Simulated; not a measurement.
Initial-state core-level shifts of the berkelium ion Bk3+ when its valence configuration changes from [Rn] 5f8. All-electron calculation, scalar-relativistic Kohn-Sham, r2SCAN, spin-unpolarised, spherical densities, finite nucleus; meta-GGA in the generalised Kohn-Sham scheme; Fermi nuclear charge, rms radius 5.82 fm (estimated from 0.836 A^(1/3) + 0.57 fm). Program: a radial shooting solver on a logarithmic mesh with Libxc functionals. Shifts are changes of the shell-averaged eigenvalues in eV (positive: less bound); the change of the density at the nucleus, which sets a Mossbauer isomer shift, is in e/bohr^3, on a base of 1.054e+07.

[
 {"valence": "5f7 7p1", "4p": "-9.888", "5s": "-9.723", "5d": "-9.225", "6p": "-6.123", "density at nucleus": "+178"},
 {"valence": "5f7 6d1", "4p": "-6.245", "5s": "-6.102", "5d": "-5.587", "6p": "-2.883", "density at nucleus": "+145"},
 {"valence": "5f5 6d2 7p1", "4p": "-23.485", "5s": "-22.803", "5d": "-20.992", "6p": "-11.844", "density at nucleus": "+505"},
 {"valence": "5f5 6d1 7s2", "4p": "-24.395", "5s": "-23.667", "5d": "-21.878", "6p": "-12.390", "density at nucleus": "+1594"},
 {"valence": "5f7.5 7p0.5", "4p": "-4.889", "5s": "-4.818", "5d": "-4.583", "6p": "-3.077", "density at nucleus": "+85"},
 {"valence": "5f5.5 7p2.5", "4p": "-25.612", "5s": "-25.015", "5d": "-23.551", "6p": "-15.136", "density at nucleus": "+492"},
 {"valence": "5f6 6d2", "4p": "-12.796", "5s": "-12.441", "5d": "-11.325", "6p": "-5.720", "density at nucleus": "+301"},
 {"valence": "5f4 6d2 7s1 7p1", "4p": "-33.147", "5s": "-32.030", "5d": "-29.435", "6p": "-16.578", "density at nucleus": "+1278"},
 {"valence": "5f6.5 7p1.5", "4p": "-15.010", "5s": "-14.728", "5d": "-13.938", "6p": "-9.146", "density at nucleus": "+277"}
]

Timing: 10 timed runs behind this took 0.15 to 0.18 s of wall time each (median 0.16 s), on one thread (processor not recorded).
